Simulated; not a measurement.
Values are calculated unless marked as measured or tabulated.
Task: Neutral polonium, configuration [Hg] 6p4. Code: a radial shooting solver on a logarithmic mesh with Libxc functionals. Model: scalar-relativistic Kohn-Sham, Slater X-alpha with alpha = 0.622, spin-polarised, spherical densities, finite nucleus; open shells are filled with parallel spins first (spin-orbit coupling, left out, can overturn this in heavy ions); Fermi nuclear charge, rms radius 5.5628 fm. Some entries of the table are withheld. Estimate them.

| orbital | occ. | eigenvalue (Ry) | <r> (bohr) |
|---|---|---|---|
| 1s up | 1 | -6840.864 | 0.01555 |
| 1s down | 1 | -6840.862 | 0.01555 |
| 2s up | 1 | -1234.042 | 0.06546 |
| 2s down | 1 | -1234.041 | 0.06546 |
| 2p up | 3 | -1053.364 | 0.05972 |
| 2p down | 3 | -1053.362 | 0.05972 |
| 3s up | 1 | -299.1455 | 0.1690 |
| 3s down | 1 | -299.1443 | 0.1690 |
| 3p up | 3 | -247.6996 | 0.1713 |
| 3p down | 3 | -247.6983 | 0.1713 |
| 3d up | 5 | -196.5922 | 0.1553 |
| 3d down | 5 | -196.5911 | 0.1553 |
| 4s up | 1 | -69.27525 | 0.3708 |
| 4s down | 1 | -69.27333 | 0.3708 |
| 4p up | 3 | -52.42100 | 0.3962 |
| 4p down | 3 | -52.41889 | 0.3962 |
| 4d up | 5 | -33.36104 | 0.4152 |
| 4d down | 5 | -33.35870 | 0.4152 |
| 4f up | 7 | -12.43093 | 0.4303 |
| 4f down | 7 | -12.42835 | 0.4303 |
| 5s up | 1 | -12.42156 | 0.8103 |
| 5s down | 1 | -12.41609 | 0.8102 |
| 5p up | 3 | -7.61031 | (1) |
| 5p down | 3 | -7.60357 | (2) |
| 5d up | 5 | -2.28306 | (3) |
| 5d down | 5 | -2.26420 | (4) |
| 6s up | 1 | -1.17294 | 2.076 |
| 6s down | 1 | -1.09095 | 2.057 |
| 6p up | 3 | -0.36445 | 2.878 |
| 6p down | 1 | -0.26840 | 2.939 |

Result: 
(1) 5p up <r> (bohr): 0.9231
(2) 5p down <r> (bohr): 0.9225
(3) 5d up <r> (bohr): 1.186
(4) 5d down <r> (bohr): 1.180

Cost: the run behind this took 0.23 s of wall time on one thread (processor not recorded).
